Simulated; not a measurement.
Ra3+, configuration [Hg] 6p5 (the NIST ground configuration). Calculated with a radial shooting solver on a logarithmic mesh with Libxc functionals: Dirac Kohn-Sham, B86b exchange with PBE correlation, spin-unpolarised, spherical densities, point nucleus; open shells fill j = l - 1/2 first.

Radial electron density D(r) = 4 pi r^2 rho(r):

```
   r/bohr * D(r) (the largest magnitude, 168, reaches the edge; | marks zero)
0.0005715 |  *
0.0007808 |   *
 0.001067 |      *
 0.001469 |         *
 0.002007 |              *
 0.002742 |                    *
 0.003745 |                           *
 0.005117 |                                  *
 0.006991 |                                        *
 0.009627 |                                           *
  0.01315 |                                         *
  0.01797 |                                     *
  0.02455 |                                        *
  0.03353 |                                                 *
  0.04581 |                                                      *
  0.06309 |                                               *
  0.08619 |                                            *
   0.1177 |                                                   *
   0.1609 |                                           *
   0.2198 |                              *
   0.3002 |                                    *
   0.4135 |                           *
   0.5648 |             *
   0.7717 |         *
    1.054 |     *
     1.44 |  *
    1.983 | *
     2.71 |*
    3.702 *
    5.057 *
```

D(r) has 4 maxima, at r = 0.00955, 0.0447, 0.125, 0.312 bohr, and minima at 0.0193, 0.0796, 0.223 bohr, inside which lie 2.06, 10.99, 30.08 electrons.

Timing: the run behind this took 0.27 s on one thread (processor not recorded).
